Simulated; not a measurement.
Gas-phase electronic energies from the program, PBE0-D4/def2-TZVP geometries. CCSD(T)/CBS adds triple-zeta CCSD(T) − MP2 to the extrapolated MP2 energy (def2 sets, frozen cores). This one scheme is used for every species. One conformer a species, not always the lowest.

Reaction (ligand exchange at the Al–C bond): `B[CH2][AlH2]` + `NCS` → `[AlH2][NH]CS` + `BC`

`B[CH2][AlH2]`:

Cartesian coordinates in Å:
```
B -1.104 0.820 0.249
C 0.262 0.669 -0.374
Al 0.762 -1.202 0.059
H -2.093 0.517 -0.360
H -1.222 1.154 1.396
H 1.081 1.229 0.089
H 0.309 0.664 -1.467
H 0.423 -2.353 -0.974
H 1.581 -1.500 1.382
```

`NCS`:

Cartesian coordinates in Å:
```
N 0.830 -0.323 0.709
C -0.178 0.471 0.046
S -0.108 0.326 -1.757
H 0.807 -0.160 1.709
H 0.675 -1.310 0.552
H 0.019 1.526 0.247
H -1.213 0.270 0.348
H -0.832 -0.800 -1.854
```

`[AlH2][NH]CS`:

Z-matrix (Å, degrees):
```
C
N 1 1.428
S 1 1.836 2 116.2
H 1 1.092 2 112.3 3 -123.9
H 1 1.092 2 110.0 3 116.7
Al 2 1.777 1 127.4 3 -98.9
H 2 1.010 1 112.1 3 74.0
H 3 1.343 1 96.5 2 -71.2
H 6 1.582 2 116.7 1 -6.1
H 6 1.581 2 117.4 1 175.9
```

`BC`:

```xyz
7

B     0.662   -0.124    0.565
C    -0.471    0.040   -0.477
H     0.561   -0.905    1.468
H     1.636    0.575    0.530
H    -1.100   -0.840   -0.622
H    -1.126    0.805   -0.023
H    -0.162    0.449   -1.440
```

| species | CCSD(T)/CBS(def2) energy (Eh) |
| --- | --- |
| `B[CH2][AlH2]` | -308.44554 |
| `NCS` | -493.52417 |
| `[AlH2][NH]CS` | -736.16434 |
| `BC` | -65.83255 |

Work out ΔE.

ΔE = (-736.16434) + (-65.83255) − (-308.44554) − (-493.52417) = -0.02718 Eh = -0.74 eV.

Largest T1 diagnostic among the species: 0.012.

At CCSD(T), def2-SVP lies −0.11 eV from the extrapolated value and def2-TZVPP −0.02 eV. Leaving LDA and LC-ωPBE aside and taking each functional with its dispersion term where it has one, the values, not all of them listed here, spread over 0.14 eV, from BHLYP-D4 to PBE-D4.

Wall-clock times of runs on species here (7 to 10 atoms): CCSD(T)/def2-SVP single point (4 runs), 0.81 to 3.1 s each; PBE-D4/def2-TZVPP single point (4 runs), 1.5 to 2.4 s each; PBE0-D4/def2-TZVPP single point (4 runs), 1.3 to 3 s each; BHLYP-D4/def2-TZVPP single point (4 runs), 1.4 to 3.1 s each; PBE0-D4/def2-TZVP relaxation (4 runs), 12 to 34 s each; PBE0-D4/def2-TZVP vibrational analysis (4 runs), 38 s to 2.2 min each. They ran on 2 threads of AMD EPYC 9R14 or Arm Neoverse V2 (where recorded). Some hosts were shared with other jobs. The program was a development build.
